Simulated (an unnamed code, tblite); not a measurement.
Cost and result up the ladder for (NaCCH)2 ring (C₄H₂Na₂) (8 atoms). Total charge 0; singlet. Geometry: r2SCAN-D4/def2-SVP.

```csv
atom,x (Å),y (Å),z (Å)
Na1,-0.217,1.505,-0.175
C2,1.202,0.357,1.366
C3,1.884,-0.387,2.092
Na4,0.207,-1.505,0.184
C5,-1.208,-0.357,-1.361
C6,-1.880,0.387,-2.095
H7,2.517,-0.938,2.771
H8,-2.505,0.938,-2.782
```

The unnamed code on 4 threads of Intel Xeon on a shared host; xTB runs through tblite. Times are rough, summed over both states, and most runs start from the orbitals of an earlier one. PBE0-D4/def2-TZVP serves as the yardstick here, not as an exact answer. The other state is a doublet.

The xTB rows come from tblite. HOMO above LUMO, or a gap near zero within one spin, warns that the state may not be the lowest or that an electron is smeared out.

Raw xTB energies of ions are shifted by several eV.

| level | functions | wall time | vertical IE (eV) | difference from PBE0-D4/def2-TZVP (eV) | remarks |
| --- | --- | --- | --- | --- | --- |
| GFN1-xTB | 28 | – | 12.82 | 4.20 | – |
| GFN2-xTB | 26 | – | 11.70 | 3.07 | – |
| PBE-D4/def2-TZVP (with forces) | 200 | 18 s | 8.33 | -0.30 | gap within one spin near zero (+1 doublet) |
| r2SCAN-D4/def2-TZVP | 200 | 22 s | 8.35 | -0.28 | gap within one spin near zero (+1 doublet) |
| PBE0-D4/def2-TZVP | 200 | 32 s | 8.63 | 0.00 | – |
